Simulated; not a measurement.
Reactions of `[F][In]([F])[Cl]`.

Isolated molecules relaxed with PBE0-D4/def2-TZVP; ΔE leaves out vibrations. CBS: MP2 limit from def2 TZ/QZ plus the TZ coupled-cluster correction, frozen cores. This one scheme is used for every species. Elements past krypton have def2 core potentials. For I, In, Se outer-core shells are correlated without core-valence functions, which leaves a few kJ/mol of doubt a bond. Scalar relativity is left out up to krypton. One conformer a species, not always the lowest.

```
                                                            reaction  MP2/CBS(def2) (kcal/mol)  CCSD(T)/CBS(def2) (kcal/mol)
              `[F][In]([F])[Cl]` + H₂Se → `[F][In]([Cl])[SeH]` + H–F                     -20.6                         -18.6
                `[F][In]([F])[Cl]` + HCl → `[F][In]([Cl])[Cl]` + H–F                     -16.8                         -15.7
        `[F][In]([F])[Cl]` + `[SiH3]I` → `[F][InH][Cl]` + `F[SiH2]I`                     -24.5                         -23.9
`[F][In]([F])[Cl]` + tert-butanol → `CC(C)(C)[O][In]([F])[Cl]` + H–F                       0.0                           1.4
```

Largest T1 diagnostic: 0.016, for `[F][In]([F])[Cl]`.

Wall times of runs on species here (2 to 17 atoms): PBE0-D4/def2-TZVP relaxation (11 runs), 0.65 to 55 s each on 2 to 4 threads, plus one NVIDIA H100 GPU for one of the runs; PBE0-D4/def2-TZVP vibrational analysis (9 runs), 1.2 to 61 s each on 2 to 4 threads. They ran on AMD EPYC 7R13 or Arm Neoverse V1 (where recorded). Some hosts and some GPUs were shared, and the program was a development build.
